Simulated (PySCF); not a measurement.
The aim was a calculation of C₆H₁₄, triplet, at the geometry of the source list (a higher spin typed on purpose: for a closed-shell molecule this is an excited state) (in this run its highest filled SCF level lies above zero, so its values depend strongly on the basis, on diffuse functions most of all) with MP2/STO-3G run with PySCF.

Input for PySCF:
```python
from pyscf import gto, scf, mp

mol = gto.Mole()
mol.atom = '''
    C     2.833400    0.850300   -0.342400
    C     1.828800    0.001100    0.425600
    C     0.444400    0.031600   -0.217600
    C    -0.560100   -0.817000    0.558100
    C    -1.933300   -0.902400   -0.108400
    C    -2.666400    0.432100   -0.158600
    H     2.936200    0.490800   -1.364100
    H     2.509500    1.888300   -0.377900
    H     3.810900    0.813300    0.133200
    H     2.184400   -1.031300    0.468100
    H     1.755600    0.366400    1.452900
    H     0.098600    1.065800   -0.261400
    H     0.515500   -0.340400   -1.242900
    H    -0.674200   -0.409200    1.565700
    H    -0.158800   -1.829300    0.657100
    H    -1.817300   -1.290700   -1.123400
    H    -2.543100   -1.617700    0.449600
    H    -2.746700    0.860900    0.838000
    H    -3.670900    0.296200   -0.553900
    H    -2.146600    1.141200   -0.797500
'''
mol.basis = 'sto-3g'
mol.charge = 0
mol.spin = 3
mol.verbose = 4
mol.build()

mf = scf.UHF(mol)
mf.kernel()

pt = mp.MP2(mf)
pt.kernel()
print('E(MP2) = %.10f' % pt.e_tot)
```

It wrote (shortened):

```
Traceback (most recent call last):
  File "input.py", line 30, in <module>
  File "site-packages/pyscf/gto/mole.py", line 2604, in build
  File "site-packages/pyscf/gto/mole.py", line 2392, in nelec
RuntimeError: Electron number 50 and spin 3 are not consistent
Note mol.spin = 2S = Nalpha - Nbeta, not 2S+1
```

Question: Why isn't this the intended calculation, and what should change?

Answer: spin was given the multiplicity 2S+1, but PySCF reads 2S. The program stops before any SCF cycle: `RuntimeError: Electron number 50 and spin 3 are not consistent`. Mend: spin=2.
```diff
 mol.charge = 0
-mol.spin = 3
+mol.spin = 2
 mol.build()
```
The mended run converges to -232.32284 Eh.
